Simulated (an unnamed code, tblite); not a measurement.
Forces on `CN1C=CC(=C/C=C/c2scc[s+]2)C=C1` at its PBE-D4/def2-SVP geometry. Total charge 1; singlet.

The xTB rows come from tblite.

GFN2-xTB (tblite), largest force 0.83 eV/Å:

```xyz
27
positions Å, forces eV/Å
C    -4.095    2.765   -1.830    0.291   -0.066    0.019
N    -2.851    2.252   -1.245    0.136   -0.120    0.170
C    -2.537    0.920   -1.343    0.119    0.362    0.158
C    -1.404    0.397   -0.761   -0.271    0.046   -0.187
C    -0.498    1.228   -0.022    0.054   -0.070    0.017
C     0.699    0.770    0.600    0.063   -0.093    0.006
C     1.177   -0.536    0.598   -0.184    0.034   -0.099
C     2.376   -0.937    1.219    0.141   -0.217    0.037
C     2.878   -2.240    1.234   -0.245    0.530   -0.037
S     2.091   -3.621    0.494    0.306    0.041    0.174
C     3.308   -4.788    0.940    0.661   -0.045    0.378
C     4.371   -4.328    1.646   -0.461   -0.530   -0.374
S     4.392   -2.627    2.018   -0.202   -0.167   -0.144
C    -0.871    2.610    0.059   -0.251    0.219   -0.133
C    -2.017    3.082   -0.541   -0.020   -0.378   -0.093
H    -4.936    2.655   -1.115    0.454    0.045   -0.358
H    -3.972    3.834   -2.082   -0.083   -0.531    0.152
H    -4.329    2.207   -2.755    0.094    0.264    0.485
H    -3.242    0.301   -1.915    0.446    0.348    0.361
H    -1.215   -0.677   -0.889   -0.069    0.688    0.121
H     1.297    1.532    1.126   -0.375   -0.463   -0.323
H     0.590   -1.316    0.080    0.432    0.450    0.357
H     2.977   -0.169    1.734   -0.354   -0.491   -0.314
H     3.152   -5.832    0.632    0.094    0.794    0.219
H     5.212   -4.942    1.999   -0.625    0.478   -0.259
H    -0.235    3.320    0.606   -0.367   -0.488   -0.328
H    -2.317    4.138   -0.489    0.213   -0.639   -0.003
```

PBE-D4/def2-TZVP (unnamed code), largest force 0.44 eV/Å:

```
C -0.266 0.105 -0.112
N 0.177 -0.069 0.087
C 0.092 -0.130 0.029
C -0.094 0.043 -0.056
C -0.036 -0.002 -0.013
C 0.052 -0.032 0.015
C 0.000 0.003 0.002
C 0.009 0.022 0.013
C -0.046 0.053 -0.023
S 0.373 0.051 0.220
C 0.183 0.017 0.114
C -0.138 -0.116 -0.104
S -0.306 -0.230 -0.217
C -0.081 0.030 -0.050
C 0.117 0.035 0.079
H 0.245 0.024 -0.187
H -0.011 -0.293 0.078
H 0.083 0.139 0.256
H 0.204 0.207 0.173
H -0.065 0.315 0.031
H -0.160 -0.195 -0.137
H 0.161 0.220 0.141
H -0.162 -0.204 -0.140
H 0.048 0.339 0.097
H -0.271 0.202 -0.113
H -0.184 -0.203 -0.159
H 0.076 -0.330 -0.026
```

PBE0-D4/def2-TZVP (unnamed code), largest force 0.91 eV/Å:

```
C -0.228 0.081 -0.077
N 0.454 -0.192 0.251
C 0.226 0.210 0.185
C -0.206 0.186 -0.097
C -0.197 0.020 -0.109
C 0.173 -0.217 0.046
C -0.149 0.200 -0.043
C 0.177 -0.189 0.067
C -0.140 0.185 -0.052
S 0.755 0.207 0.471
C 0.551 0.201 0.364
C -0.544 -0.243 -0.363
S -0.682 -0.386 -0.464
C -0.221 -0.004 -0.147
C 0.074 -0.355 -0.037
H 0.453 0.043 -0.344
H -0.023 -0.541 0.135
H 0.154 0.264 0.467
H 0.374 0.352 0.310
H -0.116 0.583 0.061
H -0.311 -0.387 -0.270
H 0.302 0.412 0.267
H -0.308 -0.398 -0.267
H 0.095 0.586 0.175
H -0.477 0.339 -0.202
H -0.340 -0.377 -0.292
H 0.151 -0.581 -0.036
```

Wall time of the runs with 27 atoms in the input: PBE-D4/def2-TZVP single point in the unnamed code, 27 s on 4 threads; PBE0-D4/def2-TZVP single point in the unnamed code, 1.8 min on 4 threads. They ran on Intel Xeon at 2.7 GHz. Each time covers all that its run computed. The hosts were shared, so the times are rough. The unnamed code was a development build.
